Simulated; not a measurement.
Two members of one family (Same ligands, another metal), computed with an electronic-structure code in the gas phase; def2 core potentials for Au, no spin–orbit coupling. Binding counts from free atoms in the multiplicity of their measured ground term, without zero-point energy. Names give formal oxidation states. The structures are stationary points that may keep the symmetry of their start.

First: Au(NCMe)H (singlet, charge 0, B3LYP-D4/def2-SVP geometry).

```tsv
atom	x (Å)	y (Å)	z (Å)
Au1	-2.928	0.122	-0.567
N2	-0.847	0.030	-0.160
C3	0.287	-0.016	0.059
C4	1.714	-0.071	0.332
H5	2.094	0.938	0.550
H6	2.248	-0.475	-0.541
H7	1.905	-0.720	1.200
H8	-4.473	0.192	-0.872
```

| level | HOMO (eV) | LUMO (eV) | gap (eV) | binding per atom (eV) |
| --- | --- | --- | --- | --- |
| PBE-D4/def2-SVP | -5.44 | -1.50 | 3.94 | 4.02 |
| revPBE-D4/def2-TZVP | -5.38 | -1.49 | 3.90 | 3.88 |
| r2SCAN-D4/def2-TZVPD | -5.66 | -1.36 | 4.30 | 3.88 |
| PBE0-D4/def2-SVP | -6.38 | -0.53 | 5.85 | 3.89 |
| LC-ωPBE/def2-TZVP | -8.82 | 1.57 | 10.39 | 3.84 |

Metal–donor distances: 1 × N 2.12 Å, 1 × H 1.58 Å.

Second: Cu(NCMe)H (singlet, charge 0, B3LYP-D4/def2-SVP geometry).

Cartesian coordinates in Å:
```
Cu -0.029 2.727 0.723
N -0.004 0.900 0.233
C 0.005 -0.218 -0.061
C 0.018 -1.624 -0.431
H -1.010 -2.018 -0.451
H 0.606 -2.200 0.299
H 0.466 -1.748 -1.429
H -0.050 4.180 1.117
```

**Question.** What does the change do? Estimate second minus first.

**Answer.** 
| level | Δ HOMO (eV) | Δ LUMO (eV) | Δ gap (eV) | Δ binding per atom (eV) |
| --- | --- | --- | --- | --- |
| PBE-D4/def2-SVP | 1.01 | 0.11 | -0.91 | 0.03 |
| revPBE-D4/def2-TZVP | 0.76 | -0.04 | -0.80 | -0.02 |
| r2SCAN-D4/def2-TZVPD | 0.92 | -0.11 | -1.03 | -0.02 |
| PBE0-D4/def2-SVP | 0.98 | 0.06 | -0.92 | 0.00 |
| LC-ωPBE/def2-TZVP | 0.52 | 0.13 | -0.39 | -0.01 |

Metal–donor distances: 1 × N 1.89 Å, 1 × H 1.50 Å.

Time and hardware: 16 timed runs behind this (inputs of 8 atoms) needed 0.6 to 30 s of wall time each (median 1.9 s), on 4 threads of Arm Neoverse V1 or Arm Neoverse V2. Among them: PBE-D4/def2-SVP single point (2 runs), 0.6 to 0.81 s each; revPBE-D4/def2-TZVP single point (2 runs), 1.1 to 1.4 s each; PBE0-D4/def2-TZVP single point (2 runs), 2 to 2.7 s each; r2SCAN-D4/def2-TZVPD single point (4 runs), 2.9 to 30 s each. This isn't a like-for-like benchmark. The hosts were shared with other jobs. The program was a development build.
